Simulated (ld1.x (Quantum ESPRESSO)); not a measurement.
# Configuration tests for Pu (PAW)

ld1.x (Quantum ESPRESSO) 7.5 input, shortened:

```
&input
   title='Pu', zed=94., rel=1, dft='PZ', iswitch=3,
   config='[Rn] 5f5.5 6d0.5 7s2 7p0'
 /
 &inputp
   pseudotype=3, lpaw=.true., tm=.true., lloc=-1, rcloc=1.20,
   nlcc=.true., new_core_ps=.true.,
   which_augfun='PSQ', rmatch_augfun=0.90
 /
8
6S  1  0   2.00   0.00  2.00  2.55  0.0
7S  2  0   2.00   0.00  2.00  2.55  0.0
6P  2  1   6.00   0.00  2.50  3.50  0.0
7P  3  1   0.00   0.00  2.50  3.50  0.0
6D  3  2   0.50   0.00  3.10  4.15  0.0
6D  3  2   0.00   0.25  3.10  4.15  0.0
5F  4  3   5.50   0.00  0.90  1.10  0.0
5F  4  3   0.00   0.50  0.90  1.10  0.0
 &test
   configts(1)='5f5.5 6s2 6p6 6d0.5 7s2 7p0'
 /
```

Energies are relative to the spin-unpolarised reference configuration 5f5.5 6s2 6p6 6d0.5 7s2 7p0; without spin polarisation the order of configurations can differ from experiment. Not all tests gave a result: test run stopped at test 5 of 9 (negative rho).

Its overlap operator is not positive definite in a basis up to 400 Ry (lowest eigenvalue s -0.02, p -1.21, d -0.39), so the file is unfit for use: the generalised eigenproblem breaks down once the basis is large enough, and its test numbers describe a broken file.

| valence configuration | charge | ΔE all-electron (eV) | error AE − PS (meV) |
| --- | --- | --- | --- |
| 5f6 6s2 6p6 6d0 7s2 7p0 | 0 | -0.609 | -53 |
| 5f6 6s2 6p6 6d0 7s1 7p0 | +1 | 5.967 | -56 |
| 5f6 6s2 6p6 6d0 7s0 7p0 | +2 | 17.950 | -57 |
| 5f5 6s2 6p6 6d0 7s2 7p0 | +1 | 6.726 | -60 |

Levels in the configuration 5f6 6s2 6p6 6d0 7s2 7p0:

```tsv
level	all-electron (eV)	pseudo (eV)
5f	-2.125	-2.006
6s	-49.251	-49.146
6p	-22.536	-22.476
7s	-4.043	-4.043
```

The ghost test of this file was not conclusive.

The calculation behind this took 3.4 s of wall time on one thread (processor not recorded).
